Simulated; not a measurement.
Reactions of CH5ClOSSn (`C[O][SnH]([SH])[Cl]`).

Calculated with an electronic-structure code (gas phase, PBE0-D4/def2-TZVP geometries, no zero-point term in ΔE). CCSD(T)/CBS is the MP2 limit (def2-TZVPP, def2-QZVPP) plus CCSD(T) − MP2 in def2-TZVPP, frozen cores. This one scheme is used for every species, atoms too. No spin–orbit coupling; open shells (•) take unrestricted orbitals. Spin–orbit coupling would lower the free atoms: a little for Cl. def2 core potentials past Kr. For Sn outer-core shells are correlated without core-valence functions, so the limit isn't a true one: a few kJ/mol of doubt a bond, and 10 to 20 or more in all where bonds break to atoms. Each species was taken in one conformer, which may not be the lowest.

(1) Order these by ΔE at CCSD(T)/CBS, lowest first. (Estimate.)
A. `C[O][SnH]([SH])[Cl]` + HCl → `[SH][SnH]([Cl])[Cl]` + CH₃OH
B. `C[O][SnH]([SH])[Cl]` → Cl• + `C[O][SnH][SH]`•
C. `C[O][SnH]([SH])[Cl]` + H–F → `[F][SnH]([SH])[Cl]` + CH₃OH
D. `C[O][SnH]([SH])[Cl]` + `C#C[SiH](F)Cl` → `[SH][SnH]([Cl])[Cl]` + `C#C[SiH](F)OC`
E. `C[O][SnH]([SH])[Cl]` + `CC(O)(F)S` → `C[O][SnH]([OH])[Cl]` + `CC(F)(S)S`
F. `C[O][SnH]([SH])[Cl]` + `CO[SiH](N)[SiH3]` → `C[O][SnH]([Cl])[O]C` + `N[SiH]([SiH3])S`
G. `C[O][SnH]([SH])[Cl]` + `CNC(C)N` → `C[NH][SnH]([Cl])[O]C` + `CC(N)S`
H. `C[O][SnH]([SH])[Cl]` + H₂ → `C[O][SnH2][SH]` + HCl

Largest T1 diagnostic: 0.018, for `C[O][SnH][SH]`•.

Answers

(1) D (-0.75 eV), A (-0.59 eV), C (-0.23 eV), E (+0.58 eV), G (+0.74 eV), F (+0.82 eV), H (+0.92 eV), B (+4.18 eV).

Wall-clock times of runs on species here (2 to 15 atoms): CCSD(T)/def2-QZVPP single point (5 runs), 0.15 to 87 s each on 2 threads, plus one NVIDIA H100 GPU for one of the runs; PBE0-D4/def2-TZVP vibrational analysis (12 runs), 0.15 s to 4.3 min each on 2 to 4 threads, plus one NVIDIA H100 GPU for one of the runs. They ran on various AMD EPYC, Arm Neoverse and Intel Xeon processors (where recorded). Some hosts and some GPUs were shared, so the times are rough. The program was a development build.
